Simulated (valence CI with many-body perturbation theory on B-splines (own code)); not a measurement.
**A CI+MBPT run for Db LXXXII**

Computed by valence CI with perturbative core correlation (CI+MBPT): six valence electrons over a frozen Dirac-Fock core [Ar], radial functions for each j: 7 s, 7 p, 8 d, 6 f, 4 g, 1 h, with the one-electron correlation potential Σ1 (screened to all orders), the two-electron term Σ2, the three-electron term Σ3, Breit, model QED; selected single and double excitations, second order for the rest, scaled by the run's own slope (own B-spline code, finite nucleus).

Command, and the settings that its task file holds:

```sh
python run_cv.py task.json out
```

```
atom Db  Z=105  mass_number=268  rms_radius_fm=5.9599
core [Ar]
valence 3d6
avg = 1
basis = M
breit = 1
cap = 60000
capref = 1200
cscale = 1
de = 0.0
dress = 0
eps = 2e-08
extrap = 1
h = 0.27
hh = 1
l2 = 3
lcore = 6
maxit = 60
n2 = 5
natural = 1
nlev = 35
nno = [4, 4, 5, 4, 3, 1]
nroot = 26
nsp = [3, 3, 3, 2, 1, 0]
pt2 = 1
qed = 1
rpa = 1
s1 = 1
s2 = 1
s3 = 1
screen = 1
tol = 2e-05
whole = 1
```

It took 3.7 min on 1 thread of Intel(R) Xeon(R) Processor @ 2.30GHz, on a shared host.

Log. The first blocks belong to the next ion, which gives the ionisation energy. Fields: 2J, parity (1 odd), roots, reference size, generating configurations, candidates as configurations/state functions, variational space P, stored matrix elements, Davidson steps; e2 is the range of second-order energies in hartree. The first line gives the box (bohr), its intervals, the orbitals and the steps of their self-consistent field. Window is the range of levels sought, series limit the energy at which the first omitted orbital would enter, core excitation an estimate of the first excitation out of the core, left out the lowest levels not solved, and shifts from estimates the range by which levels moved from their first estimate, all in cm⁻¹.

```
rmax 1.4 intervals 54 orbitals 59 references ['3d6', '3d5 4s', '3d5 4p'] scf 4 t 0.7
2J=5 par=0 roots 2 ref 81 generators 3 cand 3453/45011 P 585/5995 nnz 9.7e+06 it 4
2J=5 par=0 roots 2 ref 81 generators 4 cand 2886/39097 P 2042/26377 nnz 1.6e+08 it 5
   second order: generators 4 cand 1429/18715 e2 -0.00008 -0.00002
reference levels 654, estimated 15, window 3295849 1/cm; series limit 68321480, core excitation 4222418
2J=8 par=0 roots 3 ref 77 generators 3 cand 3875/75112 P 613/12000 nnz 3.6e+07 it 5
2J=8 par=0 roots 3 ref 77 generators 4 cand 3419/65667 P 1478/29143 nnz 1.9e+08 it 5
   second order: generators 5 cand 5062/187956 e2 -0.00181 -0.00101
2J=4 par=0 roots 3 ref 86 generators 3 cand 3957/64527 P 727/12000 nnz 3.6e+07 it 5
2J=4 par=0 roots 3 ref 86 generators 4 cand 3411/55103 P 1762/29430 nnz 1.9e+08 it 5
   second order: generators 5 cand 4899/156525 e2 -0.00123 -0.00063
2J=0 par=0 roots 2 ref 26 generators 3 cand 3081/13837 P 2140/10915 nnz 2.4e+07 it 4
2J=0 par=0 roots 2 ref 26 generators 3 cand 1505/5448 P 2536/13114 nnz 3.3e+07 it 5
   second order: generators 5 cand 5182/47039 e2 -0.00003 -0.00003
2J=6 par=0 roots 3 ref 88 generators 2 cand 3387/74270 P 447/11970 nnz 3.9e+07 it 5
2J=6 par=0 roots 3 ref 88 generators 2 cand 3051/64886 P 1077/27982 nnz 1.8e+08 it 7
   second order: generators 3 cand 2421/48874 e2 -0.00146 -0.00136
2J=12 par=0 roots 1 ref 31 generators 1 cand 2423/48321 P 623/11971 nnz 4e+07 it 4
2J=12 par=0 roots 1 ref 31 generators 2 cand 2734/42865 P 1473/27605 nnz 1.8e+08 it 5
   second order: generators 2 cand 1884/27231 e2 -0.00037 -0.00037
2J=2 par=0 roots 2 ref 60 generators 2 cand 3317/42269 P 776/11998 nnz 3.4e+07 it 5
2J=2 par=0 roots 2 ref 60 generators 3 cand 2700/32826 P 1987/30330 nnz 1.9e+08 it 5
   second order: generators 4 cand 4029/117347 e2 -0.00007 -0.00007
2J=10 par=0 roots 1 ref 52 generators 1 cand 2492/60617 P 482/11982 nnz 4e+07 it 4
2J=10 par=0 roots 1 ref 52 generators 1 cand 2132/51184 P 1156/27386 nnz 1.8e+08 it 5
   second order: generators 2 cand 2299/40864 e2 -0.00095 -0.00095
left out: unestimated 5787152, estimated none, shifts from estimates -964 to 463
operators 2.1
```

The Davidson iterations converged.

No measured spectrum was set against this ion. As an estimate, large intervals hold to a few tenths of a per cent, small ones and those within an open d or f shell to about a per cent. Among the levels kept, up to 400 cm⁻¹ of a level comes from second order outside the variational space, and about a tenth of that is noise between levels of different J, which matters for small intervals. The list stops below the first excitations out of the core. Only levels of the ground parity were solved; by the run's estimate the other parity begins above the list, which can be wrong where configurations are misplaced.

```
Valence energy                            : -2651.831 hartree
Ionisation energy                         : 11243 eV (NIST: 11240 ± 160 eV (theoretical))
Reference configurations for the orbitals : 3d6, 3d5 4s, 3d5 4p
Radial orbitals                           : 59
Box radius                                : 1.398 bohr
Largest variational space                 : 30330
Lowest levels                             : (3d3/2^4 3d5/2^2) J=4 0.00, (3d3/2^4 3d5/2^2) J=2 14.34, (3d3/2^4 3d5/2^2) J=0 48.18, (3d3/2^3 3d5/2^3) J=4 [a] 354.84, (3d3/2^3 3d5/2^3) J=3 [a] 355.92, (3d3/2^3 3d5/2^3) J=6 363.52, (3d3/2^3 3d5/2^3) J=1 [a] 364.71, (3d3/2^3 3d5/2^3) J=5 365.17, (3d3/2^3 3d5/2^3) J=2 [a] 379.37, (3d3/2^3 3d5/2^3) J=3 [b] 381.22, (3d3/2^3 3d5/2^3) J=0 394.28, (3d3/2^3 3d5/2^3) J=4 [b] 403.79, (3d3/2^3 3d5/2^3) J=3 [c] 407.21, (3d3/2^3 3d5/2^3) J=1 [b] 407.91 eV
```

Levels are named by their leading jj configuration (3d3/2^4 stands for four electrons in 3d with j = 3/2), which in mixed levels can hold well under half, so a name can repeat and another be missing. Letters in brackets count levels of one name in rising energy.
